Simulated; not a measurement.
`O[SiH2]C=S` + `[SiH3]S` → `O[SiH2]S[SiH3]` + `C=S`  (ligand exchange at the Si–C bond)

Computed with an electronic-structure code on PBE0-D4/def2-TZVP structures; ΔE is electronic, products minus reactants. CCSD(T)/CBS adds triple-zeta CCSD(T) − MP2 to the extrapolated MP2 energy (def2 sets, frozen cores). This one scheme is used for every species. DFT in def2-TZVPP. B3LYP here is the variant with VWN-RPA as its local correlation; programs differ in this. One conformer a species, not always the lowest.

```json
{"level": "PBE-D4", "ΔE (kcal/mol)": "-14.7", "difference from CCSD(T)/CBS": "0.9"}
{"level": "r2SCAN-D4", "ΔE (kcal/mol)": "-15.2", "difference from CCSD(T)/CBS": "0.4"}
{"level": "PBE0-D4", "ΔE (kcal/mol)": "-15.5", "difference from CCSD(T)/CBS": "0.1"}
{"level": "B3LYP-D4", "ΔE (kcal/mol)": "-15.0", "difference from CCSD(T)/CBS": "0.6"}
{"level": "ωB97X-V", "ΔE (kcal/mol)": "-15.4", "difference from CCSD(T)/CBS": "0.2"}
{"level": "ωB97M-V", "ΔE (kcal/mol)": "-15.4", "difference from CCSD(T)/CBS": "0.2"}
{"level": "B2PLYP", "ΔE (kcal/mol)": "-14.9", "difference from CCSD(T)/CBS": "0.7"}
{"level": "PBE", "ΔE (kcal/mol)": "-14.2", "difference from CCSD(T)/CBS": "1.4"}
{"level": "r2SCAN", "ΔE (kcal/mol)": "-15.0", "difference from CCSD(T)/CBS": "0.6"}
{"level": "PBE0", "ΔE (kcal/mol)": "-15.0", "difference from CCSD(T)/CBS": "0.6"}
{"level": "B3LYP", "ΔE (kcal/mol)": "-14.2", "difference from CCSD(T)/CBS": "1.4"}
{"level": "HF/def2-TZVPP", "ΔE (kcal/mol)": "-15.9", "difference from CCSD(T)/CBS": "-0.3"}
{"level": "MP2/def2-TZVPP", "ΔE (kcal/mol)": "-16.2", "difference from CCSD(T)/CBS": "-0.6"}
{"level": "SCS-MP2/def2-TZVPP", "ΔE (kcal/mol)": "-15.8", "difference from CCSD(T)/CBS": "-0.2"}
{"level": "CCSD/def2-TZVPP", "ΔE (kcal/mol)": "-15.3", "difference from CCSD(T)/CBS": "0.3"}
{"level": "CCSD(T)/def2-TZVPP", "ΔE (kcal/mol)": "-15.2", "difference from CCSD(T)/CBS": "0.4"}
{"level": "HF/def2-QZVPP", "ΔE (kcal/mol)": "-15.8", "difference from CCSD(T)/CBS": "-0.2"}
{"level": "MP2/def2-QZVPP", "ΔE (kcal/mol)": "-16.4", "difference from CCSD(T)/CBS": "-0.8"}
{"level": "SCS-MP2/def2-QZVPP", "ΔE (kcal/mol)": "-16.0", "difference from CCSD(T)/CBS": "-0.4"}
{"level": "HF/CBS(def2)", "ΔE (kcal/mol)": "-15.8", "difference from CCSD(T)/CBS": "-0.2"}
{"level": "MP2/CBS(def2)", "ΔE (kcal/mol)": "-16.6", "difference from CCSD(T)/CBS": "-1.0"}
{"level": "CCSD/CBS(def2)", "ΔE (kcal/mol)": "-15.6", "difference from CCSD(T)/CBS": "0.0"}
{"level": "CCSD(T)/CBS", "ΔE (kcal/mol)": "-15.6", "difference from CCSD(T)/CBS": "0"}
```

Largest T1 diagnostic among the species: 0.016.

The D4 term adds −0.8 kcal/mol with B3LYP and −0.5 kcal/mol with PBE0; it sums over pairs of atoms, weighted by their polarisabilities, and B3LYP, whose exchange is more repulsive, gets the larger term. From PBE to PBE0 (25 % exact exchange), in def2-TZVPP and without D4, ΔE moves by −0.8 kcal/mol.

CCSD(T)/CBS has its own doubt, a few kJ/mol and more with outer-core shells, so smaller differences from it don't rank the levels.

Wall-clock times of runs on species here (4 to 10 atoms): PBE-D4/def2-TZVPP single point (4 runs), 0.7 to 4.4 s each; B3LYP-D4/def2-TZVPP single point (4 runs), 0.85 to 9 s each; r2SCAN-D4/def2-TZVPP single point (4 runs), 1.4 to 9 s each; CCSD(T)/def2-QZVPP single point, 19 s; PBE0-D4/def2-TZVP vibrational analysis (3 runs), 12 s to 2.2 min each; CCSD(T)/def2-TZVPP single point (4 runs), 1.8 s to 2.9 min each. They ran on 2 threads of Arm Neoverse V1 (where recorded). Some hosts were shared, so the times are rough. The program was a development build.
